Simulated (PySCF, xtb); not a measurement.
C₄H₉NSi, SMILES C1C(C[SiH2]1)=NC.

Harmonic wavenumbers (cm⁻¹) from GFN2-xTB (xtb) at its own minimum, in rising order: 35, 85, 216, 243, 421, 434, 445, 447, 546, 616, 620, 718, 762, 764, 775, 866, 953, 1049, 1072, 1089, 1106, 1151, 1169, 1189, 1389, 1435, 1439, 1470, 1479, 1787, 2272, 2277, 2909, 2975, 2979, 2988, 2991, 2996, 3007.

Q: What does PySCF with ωB97X-D3(BJ)/def2-SVP give at its own minimum? (An estimate is asked for; the answer gives what the named calculation found.)

A: 62, 109, 255, 258, 387, 456, 471, 502, 576, 675, 721, 747, 798, 840, 882, 970, 984, 1048, 1102, 1126, 1133, 1135, 1173, 1215, 1392, 1409, 1431, 1474, 1483, 1841, 2261, 2267, 3036, 3089, 3093, 3127, 3142, 3179, 3186. Paired by order, the mean absolute difference is 53 cm⁻¹ and the zero-point energies are 73.1 and 75.8 kcal/mol.
